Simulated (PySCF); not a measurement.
C3H2F2O2, SMILES C=C1OC(F)(F)O1.

Geometry: TPSSh-D3(BJ)/def2-SVP. The structure was generated by enumeration, and PubChem lists no compound with its InChIKey, so it may never have been made.

Calculation: ωB97X/def2-TZVP (PySCF).

Gas-phase values at a fixed geometry.

The total energy is -465.70032 hartree, the point group is C2v and the highest occupied level is -10.00 eV. The lowest empty level is 2.65 eV and the orbital gap is 12.65 eV. The dipole moment is 1.27 D, the quadrupole, principal values (traceless, Buckingham form, about the centre of nuclear charge) comes out as -3.53, -1.69, 5.22 D·Å and the mean static polarisability is 42.5 bohr³ (6.30 Å³). The polarisability, principal values comes out as 31.7, 33.8, 62.0 bohr³.
